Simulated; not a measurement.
Input file:

```yaml
crystal:
  periodic: [false, false, false]
  atoms:
    - { symbol: Ti, position_ang: [-0.0487, 0.5083, 0.6333] }
    - { symbol: Br, position_ang: [2.0109, -1.5261, -0.453] }
    - { symbol: "N", position_ang: [-0.8244, -0.1039, -0.803] }
    - { symbol: H, position_ang: [0.1875, -0.9456, -1.0222] }
    - { symbol: Cl, position_ang: [0.7885, 2.4699, 0.6692] }
    - { symbol: Cl, position_ang: [-0.6373, -0.216, 2.554] }
    - { symbol: H, position_ang: [-1.4765, -0.1866, -1.5783] }
basis:
  gaussian: { orbitals: def2-SVP }
hamiltonian:
  xc: pbe
  dispersion: d4
relax:
  f_tol: 0.15
  max_steps: 25
  restrain:
    - { distance: [3, 1], at: 1.51, k: 30.0 }
    - { distance: [0, 1], at: 4.1, k: 30.0 }
    - { distance: [3, 2], at: 2.32, k: 30.0 }
```

Command:

```bash
$ dft run input.yaml --threads 4 --pin off --max-ram 5120MiB --backend cpu --events-out ev --progress --plain --runs-dir out
```

Hardware: 4 threads of Arm Neoverse N1, with other jobs on the host.

Problem. Roughly how long does this run take, and how much memory?

Solution. 41 s, with a peak of 0.21 GiB, for 13 ionic steps.
